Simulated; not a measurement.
C3H8FNSi, SMILES F[C@H]([SiH3])/N=C/C.

Geometry: ωB97X-D3(BJ)/def2-SVP. The structure was generated by enumeration; whether it is a known compound was not checked. The values are those of a single conformer.

Two levels are set side by side: PBE/def2-SVPD and ωB97X-V/def2-SVPD. Energy differences of separate SCF runs at the same geometry; the states with an electron removed or added have multiplicity 2 and 2. Differences are taken from unrounded values.

```json
[
 {"quantity": "vertical ionisation energy (eV)", "PBE": "9.50"},
 {"quantity": "vertical singlet–triplet gap (eV)", "PBE": "4.64"}
]
```

Q: These are the PBE values. What does ωB97X-V give? (The exact figures need the calculation; the answer reports its results.)

A: 
| quantity | ωB97X-V | PBE minus ωB97X-V |
|---|---|---|
| vertical ionisation energy (eV) | 10.02 | -0.52 |
| vertical singlet–triplet gap (eV) | 4.87 | -0.23 |
